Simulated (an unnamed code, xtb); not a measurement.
# Two structures of CH3AlF2Se

We compare a, a singlet given by its coordinates, with b, `[F][Al]([F])[CH2][SeH]`, a singlet. Both are isolated molecules in the gas phase, relaxed with PBE0-D4/def2-SVP; the shapes shown needn't be the lowest conformers.

a (Å):

```xyz
8

C    -1.5801    0.8891   -0.1532
Al   -1.1256    0.4752   -1.9762
F    -1.1612    1.6406   -3.1575
F    -0.8328   -1.0932   -2.4396
Se    0.4131    1.0341    0.1232
H    -1.9974    0.1854    0.5765
H    -1.9552    1.9035    0.0426
H     0.6334   -0.4199    0.2069
```

Close contacts (Å): C1–Al2 1.92, C1–Se5 2.02, Al2–F3 1.66, Al2–F4 1.66, Al2–Se5 2.66, C1–H6 1.10, C1–H7 1.10, Se5–H8 1.47.

b (Å):

```yaml
atoms:
  - { symbol: C, position_ang: [0.5811, 1.2328, -0.8618] }
  - { symbol: Al, position_ang: [-0.2925, 0.1612, -2.2179] }
  - { symbol: F, position_ang: [-1.7632, -0.5537, -1.9683] }
  - { symbol: F, position_ang: [0.4253, -0.0715, -3.6916] }
  - { symbol: Se, position_ang: [-0.4737, 1.3491, 0.7757] }
  - { symbol: H, position_ang: [1.5671, 0.7879, -0.6503] }
  - { symbol: H, position_ang: [0.7574, 2.2393, -1.2751] }
  - { symbol: H, position_ang: [0.4817, 2.1972, 1.5098] }
```

Task: Which of the two would you expect CCSD(T)/def2-SVP + ΔMP2/def2-TZVPP electronic energies to favour?

Result: Structure a; the calculation gives E(b) − E(a) = +3.5 kcal/mol.

How the difference moves with the method:

| level | geometry | E(b) − E(a) (kcal/mol) | departure from the last row (kcal/mol) | job, with rough time for the two |
| --- | --- | --- | --- | --- |
| PBE0-D4/def2-SVP | PBE0-D4/def2-SVP | +4.4 | +0.8 | optimisation, 99 s |
| HF/def2-SVP | PBE0-D4/def2-SVP | +1.7 | −1.9 | part of the CCSD(T) run |
| MP2/def2-SVP | PBE0-D4/def2-SVP | +3.4 | −0.1 | part of the CCSD(T) run |
| CCSD(T)/def2-SVP | PBE0-D4/def2-SVP | +3.6 | 0.0 | single point |
| CCSD(T)/def2-SVP + ΔMP2/def2-TZVPP | PBE0-D4/def2-SVP | +3.5 |  | single point, 35 s |

The levels shown agree on the order. The largest departure from CCSD(T)/def2-SVP + ΔMP2/def2-TZVPP is that of HF/def2-SVP, 1.9 kcal/mol. Levels run at GFN2-xTB geometries aren't shown. The last row adds to CCSD(T) the change of the MP2 difference between the two basis sets, here 0.0 kcal/mol.

With harmonic frequencies from PBE0-D4/def2-SVP (ideal gas, rigid rotor, one conformer each, 298.15 K, 1 atm): on the last row, ΔE + ΔZPE = +3.4 kcal/mol. A mode under 50 cm⁻¹ makes harmonic enthalpies and free energies unreliable, so none is given.

The correlated steps freeze 17 core orbitals; the filled d shell of Se is correlated, in a basis made for valence electrons. Programs: unnamed code; the last row on 2 threads of Arm Neoverse V2 on a shared host.
